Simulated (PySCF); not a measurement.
Precursor series W NH2-CH3. All species are isolated molecules in the gas phase. One relaxed conformer stands for each flexible species; it need not be the lowest.

The numbers are results of TPSSh-D3(BJ)/def2-TZVP // r2SCAN-D4/def2-SVP (PySCF 2.14.0), not measurements. All candidates: neutral, multiplicity 1. 

```json
{
  "LUMO": "-2.72 eV",
  "HOMO–LUMO gap": "3.42 eV",
  "HOMO": "-6.14 eV"
}
```

Problem. Name which member has these values.
(A) [W(CH3)6]
(B) [W(NH2)2(CH3)4]
(C) [W(NH2)3(CH3)3]
(D) [W(NH2)(CH3)5]

Solution. D, [W(NH2)(CH3)5]. The others give [W(CH3)6]: -2.49 eV, 3.87 eV, -6.36 eV; [W(NH2)3(CH3)3]: -2.37 eV, 3.70 eV, -6.07 eV; [W(NH2)2(CH3)4]: -2.12 eV, 4.02 eV, -6.13 eV
